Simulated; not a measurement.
A geometry optimisation was started from the structure below. WH6, start shape: octahedral.

```xyz
7

W      0.0000     0.0000     0.0000
H      0.0000     0.0000     2.0377
H      0.0000     0.0000    -2.0377
H      2.0377     0.0000     0.0000
H      0.0000     2.0377     0.0000
H     -2.0377     0.0000     0.0000
H      0.0000    -2.0377     0.0000
```
Charge 0, spin multiplicity 1.

Problem. Where does a relaxation with CCSD(T)/def2-TZVP with def2 ECPs, restricted, no frozen orbitals take it?

Solution. After 5 energy evaluations the energy has fallen by 43.1 kcal/mol and the intended bonds are there, in a shape that is octahedral. The end point (Oh): saddle of order 6, 3868i, 3868i, 3868i, 2501i cm⁻¹. The lowest imaginary mode moves mainly H4, H7, H6, H5. The symmetry of the start probably held the run here.
Displaced along the imaginary mode, the structure relaxes by a further 97.6 kcal/mol and now the bonds are those of the previous point, in a shape that is six-coordinate with largest angles of 180° and 123° (now against before: H–W 1.70/1.77 against 1.80 Å; sorted bond angles differing by up to 57°). The end point (D2d): saddle of order 2, 322i, 322i cm⁻¹. The lowest imaginary mode moves mainly H3, H4, H6.
Followed downhill from there, the structure relaxes by a further 2.15 kcal/mol and now the bonds are those of the previous point, in a shape that is six-coordinate with largest angles of 140° and 140° (now against before: sorted bond angles differing by up to 40°). The end point (C2): saddle of order 2, 791i, 228i cm⁻¹. The lowest imaginary mode moves mainly H7, H6, H2, H3, H5.
Followed downhill from there, the structure relaxes by a further 29.7 kcal/mol and now the bonds are those of the previous point, in a shape that is six-coordinate with largest angles of 120° and 120° (now against before: H–W 1.68/1.74 against 1.69/1.72/1.74 Å; sorted bond angles differing by up to 28°). The end point (C5v): minimum.

Final geometry:
Bonds (Å): W1–H2 1.683, W1–H3 1.683, W1–H4 1.683, W1–H5 1.683, W1–H6 1.683, W1–H7 1.735; angles (°): H2–W1–H3 120.2, H2–W1–H4 64.8, H2–W1–H5 120.2, H2–W1–H6 64.8, H2–W1–H7 114.3, H3–W1–H4 64.8, H3–W1–H5 64.8, H3–W1–H6 120.2, H3–W1–H7 114.3, H4–W1–H5 120.2, H4–W1–H6 120.2, H4–W1–H7 114.3, H5–W1–H6 64.8, H5–W1–H7 114.3, H6–W1–H7 114.3.

Frozen orbitals beyond the core potentials: 0. Spin–orbit coupling is left out, which matters for heavy atoms. At the first point: An imaginary wavenumber of thousands of cm⁻¹ is too large for a motion of nuclei on one smooth surface; it usually comes from a determinant near an instability or a crossing of states. Bonds are judged by distance (1.2 times the sum of covalent radii, 1.32 for bridging hydrogen, 1.5 where pieces are held stiffly; atoms across a flat four-ring of two O, N, S or halogen bridges, and doubly bridged s-block atoms, are not joined).
